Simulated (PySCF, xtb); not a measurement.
C2H10Si2, SMILES [SiH3]CC[SiH3]. One conformer was computed; it need not be the lowest.

Harmonic wavenumbers (cm⁻¹) from GFN2-xTB (xtb) at its own minimum, in rising order: 77, 113, 138, 164, 243, 498, 517, 518, 548, 702, 749, 764, 777, 784, 789, 791, 796, 807, 833, 1067, 1071, 1198, 1269, 1315, 1487, 1488, 2247, 2252, 2253, 2255, 2260, 2261, 2949, 2959, 2972, 2972.

**Question.** What does B3LYP-D3(BJ)/def2-SVP run with PySCF 2.14.0 give at its own minimum? (Estimate from the structure and the level; the computed values follow.)

**Answer.** 75, 136, 149, 172, 227, 503, 519, 549, 637, 698, 740, 789, 888, 927, 945, 953, 953, 955, 958, 1021, 1086, 1162, 1278, 1286, 1431, 1433, 2210, 2212, 2212, 2213, 2215, 2215, 3019, 3027, 3061, 3079. Paired by order, the mean absolute difference is 57 cm⁻¹ and the zero-point energies are 64.2 and 65.7 kcal/mol.
